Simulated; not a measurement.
Coulomb parameter of the 6d shell of neutral lawrencium in the model configuration [Rn] 5f14 6d1 7s1 7p1, as a second difference U = [E(n + 0.5) + E(n - 0.5) - 2 E(n)] / (0.5)^2 with all orbitals relaxed. "Bare": the charge of the atom changes with n. "Screened": the 7s shell takes up the change at fixed total charge, which measures U(6d,6d) + U(7s,7s) - 2 U(6d,7s). Method: scalar-relativistic Kohn-Sham, PBE, spin-unpolarised, spherical densities, point nucleus; computed with a radial shooting solver on a logarithmic mesh with Libxc functionals.

[
 {"case": "start", "configuration": "[Rn] 5f14 6d1 7s1 7p1", "E - E(n) (eV)": "0.000"},
 {"case": "bare +0.5", "configuration": "[Rn] 5f14 6d1.5 7s1 7p1", "E - E(n) (eV)": "-0.650"},
 {"case": "bare -0.5", "configuration": "[Rn] 5f14 6d0.5 7s1 7p1", "E - E(n) (eV)": "2.059"},
 {"case": "screened +0.5", "configuration": "[Rn] 5f14 6d1.5 7s0.5 7p1", "E - E(n) (eV)": "1.873"},
 {"case": "screened -0.5", "configuration": "[Rn] 5f14 6d0.5 7s1.5 7p1", "E - E(n) (eV)": "-1.851"}
]

U(bare) = 5.639 eV, U(screened by 7s) = 0.088 eV, against the Slater integral F0(6d,6d) = 8.294 eV with frozen orbitals. The step up makes a negative ion, whose loosely bound charge lowers the bare value.

Run times: 5 timed runs behind this took 0.34 to 0.44 s of wall time each (median 0.38 s), on one thread (processor not recorded).
